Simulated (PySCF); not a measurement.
**C5H3F4O: g tensor and hyperfine couplings**

Compound: C5H3F4O (doublet state).
Geometry (GFN2-xTB, Å), atoms numbered from 1 in this order:
```
atom  x, y, z in Å
F1     0.0348    1.6577    1.9957
C2    -0.5068    1.0563    0.9469
C3    -1.3920    1.5287    0.0513
O4    -1.7035    0.6559   -0.8764
C5    -1.0726   -0.6088   -0.5865
C6     0.0329   -0.2801    0.4361
C7     1.4130   -0.1879   -0.2186
F8     1.4482    0.6998   -1.2159
F9     2.3643    0.1512    0.6522
F10    1.7724   -1.3724   -0.7464
H11   -1.8112   -1.3026   -0.1740
H12   -0.6959   -0.9951   -1.5351
H13    0.1120   -1.0020    1.2529
```

The hyperfine couplings belong to this conformer and change with its torsions.

The species is `FC1=[C]OC[C@H]1C(F)(F)F` [radical].

Computed with PySCF 2.14.0, UKS B3LYP, pcH-1 on C F H O, non-relativistic, mean-field spin-orbit, GIAO. Isolated species at its GFN2-xTB geometry (one conformer only). A GFN2-xTB geometry isn't a minimum of the functional, and hyperfine couplings can be far from their values at a DFT geometry. No stability test was run, so a lower SCF solution isn't excluded.

| Property | Result |
| --- | --- |
| g1, g2, g3 | 2.00227, 2.00285, 2.00353 |
| g_iso | 2.00289 |
| Form of g | rhombic: the two nearest values differ by 46 % of g3 − g1 |
| ⟨S²⟩ | 0.7550 (exact 0.7500) |
| HOMO–LUMO gap, α and β orbitals | 6.49, 2.41 eV |

Hyperfine couplings atom by atom, in 10⁻⁴ cm⁻¹; T1 to T3 are the principal values of the dipolar part; ρ(0) is the spin density at the nucleus (1 × 10⁻⁴ cm⁻¹ = 2.998 MHz):

```json
{"atom": "F1", "isotope": "19F", "a_iso": "2.7", "T1": "-8.5", "T2": "-6.0", "T3": "14.5", "Mulliken spin population": "0.00", "ρ(0) (bohr⁻³)": "0.0019"}
{"atom": "C2", "isotope": "13C", "a_iso": "17.5", "T1": "-6.7", "T2": "-3.8", "T3": "10.5", "Mulliken spin population": "0.00", "ρ(0) (bohr⁻³)": "0.0467"}
{"atom": "C3", "isotope": "13C", "a_iso": "186.5", "T1": "-23.2", "T2": "-18.4", "T3": "41.6", "Mulliken spin population": "0.86", "ρ(0) (bohr⁻³)": "0.4974"}
{"atom": "O4", "isotope": "17O", "a_iso": "-42.1", "T1": "-6.8", "T2": "3.3", "T3": "3.5", "Mulliken spin population": "0.03", "ρ(0) (bohr⁻³)": "0.2083"}
{"atom": "C5", "isotope": "13C", "a_iso": "14.0", "T1": "-2.2", "T2": "-2.1", "T3": "4.3", "Mulliken spin population": "0.06", "ρ(0) (bohr⁻³)": "0.0373"}
{"atom": "C6", "isotope": "13C", "a_iso": "4.5", "T1": "-1.6", "T2": "-1.1", "T3": "2.7", "Mulliken spin population": "0.04", "ρ(0) (bohr⁻³)": "0.0120"}
{"atom": "C7", "isotope": "13C", "a_iso": "-1.7", "T1": "-0.3", "T2": "-0.1", "T3": "0.3", "Mulliken spin population": "0.00", "ρ(0) (bohr⁻³)": "-0.0046"}
{"atom": "F8", "isotope": "19F", "a_iso": "-0.4", "T1": "-0.9", "T2": "-0.4", "T3": "1.2", "Mulliken spin population": "0.00", "ρ(0) (bohr⁻³)": "-0.0003"}
{"atom": "F9", "isotope": "19F", "a_iso": "0.4", "T1": "-1.0", "T2": "-0.7", "T3": "1.8", "Mulliken spin population": "0.00", "ρ(0) (bohr⁻³)": "0.0003"}
{"atom": "F10", "isotope": "19F", "a_iso": "1.9", "T1": "-0.7", "T2": "-0.4", "T3": "1.1", "Mulliken spin population": "0.00", "ρ(0) (bohr⁻³)": "0.0014"}
{"atom": "H11", "isotope": "1H", "a_iso": "-1.7", "T1": "-1.4", "T2": "-0.8", "T3": "2.2", "Mulliken spin population": "0.00", "ρ(0) (bohr⁻³)": "-0.0012"}
{"atom": "H12", "isotope": "1H", "a_iso": "0.5", "T1": "-1.5", "T2": "-0.4", "T3": "1.9", "Mulliken spin population": "0.00", "ρ(0) (bohr⁻³)": "0.0003"}
{"atom": "H13", "isotope": "1H", "a_iso": "2.3", "T1": "-1.2", "T2": "-0.2", "T3": "1.4", "Mulliken spin population": "0.00", "ρ(0) (bohr⁻³)": "0.0015"}
```

The largest Mulliken spin population is on C3 (+0.86).

Under fast tumbling the dipolar parts average out, and these isotropic splittings remain: 1 × 19F (F1, I = 1/2, 2 lines) with 0.29 mT, 1 × 1H (H13, I = 1/2, 2 lines) with 0.24 mT, 1 × 1H (H11, I = 1/2, 2 lines) with 0.18 mT, 3 × 19F (F8/F9/F10, I = 1/2, 4 lines) with 0.07 mT and 1 × 1H (H12, I = 1/2, 2 lines) with 0.05 mT.

Means are taken over nuclei equivalent by connectivity, which assumes that they swap fast. The three 19F nuclei of mean +2.0 MHz run from -1.1 to 5.8 MHz in the frozen geometry.

The 13C coupling of C3 (559.1 MHz) shows only in satellite lines or after enrichment, since that isotope makes up about 1.07 % of natural carbon.

The 17O coupling of O4 (-126.3 MHz) shows only in satellite lines or after enrichment, since that isotope makes up about 0.038 % of natural oxygen.

Examples of negative spin density at the nucleus (bohr⁻³): C7 (-0.0046) and H11 (-0.0012).

The run took 92 s wall (grids of density and orbitals included) on an Arm Neoverse V1 with one thread, shared host with 32 logical CPUs at a one-minute load of 16, and the process peaked at 1.0 GiB of memory.
